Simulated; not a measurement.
The same path of C2H5GaOS (10 atoms, charge 0, multiplicity 1) was run twice with different band settings. Lost on the way: C2–H6. Made: O1–H6.

Level of theory: RKS PBE-D4/def2-SVP.

Relaxed end points:

```xyz
10
Properties=species:S:1:pos:R:3
O 0.182 0.801 1.051
C 0.385 -0.418 1.062
C 0.183 -1.316 -0.105
S -0.410 -0.544 -1.640
Ga -0.501 1.628 -0.783
H 0.748 -0.883 2.014
H 1.157 -1.844 -0.256
H -0.505 -2.124 0.245
H -1.945 2.138 -0.398
H 0.705 2.563 -1.191
```

```xyz
10
Properties=species:S:1:pos:R:3
O 0.263 0.393 1.100
C 0.480 -0.928 1.103
C 0.177 -1.490 -0.219
S -0.426 -0.513 -1.674
Ga -0.463 1.553 -0.698
H 0.468 0.770 1.982
H 1.110 -2.041 -0.496
H -0.539 -2.320 -0.002
H -1.853 2.078 -0.154
H 0.782 2.499 -0.942
```

Common settings: movable images 9; climbing image yes; spring 5.0 eV/Å²; start path through a guess of the saddle point; force threshold 0.05 eV/Å; iteration limit 60; end points relaxed.

| run | optimiser | largest step |
| --- | --- | --- |
| 1 | quadratic models (default) | default |
| 2 | fire | 0.02 Å |

Problem. What does each run give, and how far can it be trusted?

Solution. Run 1: converged after 7 iterations, highest image 3.510 eV above the first end. A vibrational analysis at the climbing image gives 2 clearly imaginary modes (1700i, 70i cm⁻¹): a point of higher order, so a lower path passes nearby.
Run 2: converged after 34 iterations, highest image 3.511 eV above the first end. Another band between the same ends (9 images) ends at a top of the same energy, where a vibrational analysis finds 2 clearly imaginary modes.
The orbitals stay closed-shell, which can raise the energy where a bond breaks towards radicals; this wasn't checked here.

Wall-clock times: PBE-D4/def2-SVP relaxation (2 runs, 10 atoms), 9.6 to 10 s each; PBE-D4/def2-SVP vibrational analysis, 43 s; PBE-D4/def2-SVP path search (2 runs, 10 atoms), 80 s to 5.5 min each. They ran on 2 threads of Intel Xeon 6975P-C (Granite Rapids). Launch command: `dft run input.yaml --threads 2 --pin off --max-ram 3072MiB --backend cpu --events-out ev --progress --plain --runs-dir out`. This isn't a like-for-like benchmark. The hosts were shared with other jobs. The program was a development build.
